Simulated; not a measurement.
The numbers below are computed, except where a source is named.
Species: S15+. Configuration: 1s0.75 2p0.25 (fractional occupations, a model configuration).

Code: a radial shooting solver on a logarithmic mesh with Libxc functionals. Model: Dirac Kohn-Sham, RPBE, spin-unpolarised, spherical densities, finite nucleus; open shells fill j = l - 1/2 first; Fermi nuclear charge, rms radius 3.2611 fm.

Energy parts (hartree):
total: -103.98738
kinetic: 104.70656
electron-nucleus: -209.06444
Hartree: 3.62972
exchange-correlation: -3.25921

Orbitals (lengths in bohr, moments of r in powers of bohr; <r^-3> diverges for s and p1/2; r(max) is where P^2 peaks):
1s1/2: occ. 0.75; eigenvalue (hartree) -124.8928; r(max) 0.06196; small-component weight 3.42e-03
2s1/2: occ. 0; eigenvalue (hartree) -30.18429; r(max) 0.3302; small-component weight 8.20e-04
2p1/2: occ. 0.25; eigenvalue (hartree) -29.83804; r(max) 0.2541; small-component weight 8.14e-04
2p3/2: occ. 0; eigenvalue (hartree) -29.73592; <r^-3> 161.1; r(max) 0.2554; small-component weight 8.12e-04
3p1/2: occ. 0; eigenvalue (hartree) -13.04721; r(max) 0.7673; small-component weight 3.61e-04
3p3/2: occ. 0; eigenvalue (hartree) -13.01675; <r^-3> 48.07; r(max) 0.7695; small-component weight 3.61e-04
3d3/2: occ. 0; eigenvalue (hartree) -12.96970; <r^-3> 9.248; r(max) 0.5804; small-component weight 3.55e-04
3d5/2: occ. 0; eigenvalue (hartree) -12.96023; <r^-3> 9.176; r(max) 0.5810; small-component weight 3.54e-04

The highest occupied level is 2p1/2 at -811.93 eV. The configuration is held as typed, so some empty levels lie below it. The density falls to 0.001 e/bohr^3 at r = 0.85 bohr. Summed over all electrons, <r^2> = 0.03939 bohr^2, which gives a Langevin (diamagnetic) susceptibility term of -0.0312 x 10^-6 cm^3/mol. The electron density at the nucleus is 1082 e/bohr^3.

The run behind this took 0.03 s of wall time on one thread of Arm Neoverse V2. The host was shared, so the time is rough.
